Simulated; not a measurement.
Reactions of CH₆BNSi (`C=NB[SiH3]`).

Gas-phase electronic energies from the program, PBE0-D4/def2-TZVP geometries. CBS: MP2 limit from def2 TZ/QZ plus the TZ coupled-cluster correction, frozen cores. This one scheme is used for every species. Functionals use def2-TZVPP. For As, Ge outer-core shells are correlated without core-valence functions, which leaves a few kJ/mol of doubt a bond. Scalar relativity is left out up to krypton. One conformer a species, not always the lowest.

```tsv
reaction	CCSD(T)/CBS(def2) (kcal/mol)
`C=NB[SiH3]` + `OCF` → `FCOB[SiH3]` + `C=N`	0.5
`C=NB[SiH3]` + `S[CH2][GeH3]` → `[SiH3]S[CH2][GeH3]` + `BN=C`	-14.8
`C=NB[SiH3]` + `CCN` → `CCN[SiH3]` + `BN=C`	-12.2
`C=NB[SiH3]` + CH₄ → `C=NBC` + SiH₄	0.1
`C=NB[SiH3]` + arsine → `[SiH3][AsH2]` + `BN=C`	?
`C=NB[SiH3]` + `F[SiH2]B[SiH3]` → `[SiH3]B[SiH2][SiH3]` + `C=NBF`	?
`C=NB[SiH3]` + `CC(F)S` → `CC(F)S[SiH3]` + `BN=C`	-13.5
`C=NB[SiH3]` + HCl → `[SiH3]BCl` + `C=N`	8.3
`C=NB[SiH3]` + `N[AsH2]` → `N[AsH][SiH3]` + `BN=C`	-7.5
`C=NB[SiH3]` + `NC(O)=S` → `OC(=S)N[SiH3]` + `BN=C`	?
```

(1) Fill in the missing values. (Estimate.)

Largest T1 diagnostic: 0.017, for `C=NB[SiH3]`.

Results:

(1) Computed: `C=NB[SiH3]` + arsine → `[SiH3][AsH2]` + `BN=C`: -8.6 kcal/mol; `C=NB[SiH3]` + `F[SiH2]B[SiH3]` → `[SiH3]B[SiH2][SiH3]` + `C=NBF`: -1.2 kcal/mol; `C=NB[SiH3]` + `NC(O)=S` → `OC(=S)N[SiH3]` + `BN=C`: -14.8 kcal/mol.

Wall-clock times of runs on species here (2 to 13 atoms): PBE0-D4/def2-TZVPP single point (25 runs), 0.2 to 10 s each; PBE0-D4/def2-TZVP vibrational analysis (22 runs), 1.5 s to 5 min each. They ran on 2 to 4 threads of various AMD EPYC, Arm Neoverse and Intel Xeon processors (where recorded). Some hosts were shared with other jobs. The program was a development build.
